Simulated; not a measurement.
The numbers below are computed, except where a source is named.
Ra3+, 85 electrons, occupied as [Hg] 6p5.

Level of theory: scalar-relativistic Kohn-Sham, XLYP, spin-polarised, spherical densities, finite nucleus; open shells are filled with parallel spins first (spin-orbit coupling, left out, can overturn this in heavy ions); Fermi nuclear charge, rms radius 5.7211 fm (a radial shooting solver on a logarithmic mesh with Libxc functionals).

Energy parts (eV):
part                       energy
total                  -679293.06
kinetic                 784505.56
electron-nucleus      -1705592.39
Hartree                 253706.65
exchange-correlation    -11912.88

Orbitals (lengths in bohr, moments of r in powers of bohr):
| orbital | occ. | eigenvalue (eV) | <1/r> | <r^2> |
|---|---|---|---|---|
| 1s up | 1 | -104159.9 | 113.5 | 0.0002963 |
| 1s down | 1 | -104159.9 | 113.5 | 0.0002963 |
| 2s up | 1 | -19164.86 | 26.72 | 0.004452 |
| 2s down | 1 | -19164.84 | 26.72 | 0.004452 |
| 2p up | 3 | -16161.21 | 22.83 | 0.003895 |
| 2p down | 3 | -16161.19 | 22.83 | 0.003895 |
| 3s up | 1 | -4772.457 | 9.882 | 0.02853 |
| 3s down | 1 | -4772.436 | 9.882 | 0.02853 |
| 3p up | 3 | -3928.186 | 8.774 | 0.03012 |
| 3p down | 3 | -3928.163 | 8.774 | 0.03012 |
| 3d up | 5 | -3142.859 | 8.181 | 0.02501 |
| 3d down | 5 | -3142.837 | 8.181 | 0.02501 |
| 4s up | 1 | -1189.033 | 4.293 | 0.1334 |
| 4s down | 1 | -1188.998 | 4.293 | 0.1334 |
| 4p up | 3 | -912.6486 | 3.815 | 0.1543 |
| 4p down | 3 | -912.6123 | 3.816 | 0.1543 |
| 4d up | 5 | -616.7693 | 3.443 | 0.1700 |
| 4d down | 5 | -616.7293 | 3.443 | 0.1700 |
| 4f up | 7 | -296.9671 | 3.087 | 0.1772 |
| 4f down | 7 | -296.9241 | 3.087 | 0.1771 |
| 5s up | 1 | -266.5599 | 1.893 | 0.5980 |
| 5s down | 1 | -266.4680 | 1.892 | 0.5980 |
| 5p up | 3 | -183.9214 | 1.635 | 0.7645 |
| 5p down | 3 | -183.8321 | 1.635 | 0.7640 |
| 5d up | 5 | -93.4048 | 1.324 | 1.125 |
| 5d down | 5 | -93.2543 | 1.326 | 1.121 |
| 6s up | 1 | -58.4732 | 0.7920 | 3.023 |
| 6s down | 1 | -57.8326 | 0.7944 | 3.016 |
| 6p up | 3 | -39.2013 | 0.6413 | 4.467 |
| 6p down | 2 | -38.4953 | 0.6404 | 4.496 |

The highest occupied level is 6p down at -38.495 eV. For comparison, the ionisation energy in NIST's Atomic Spectra Database is 41 eV (theoretical). In exact Kohn-Sham theory the highest level is minus the ionisation energy, but local and semilocal functionals leave it too shallow, through self-interaction and a potential that decays too fast; potentials with the right tail come closer. The spin density at the nucleus is -7.459 e/bohr^3 (1s -0.926, 2s 0.299, 3s 0.339, 4s 0.203, 5s 0.654, 6s -8.029). The electron density at the nucleus is 4.851e+06 e/bohr^3 (large components only). Spin moment in Bohr magnetons: 1. Summed over all electrons, <r^2> = 51.34 bohr^2, which gives a Langevin (diamagnetic) susceptibility term of -40.7 x 10^-6 cm^3/mol. The density falls to 0.001 e/bohr^3 at r = 3.75 bohr.

The calculation behind this took 0.43 s on one thread (processor not recorded).
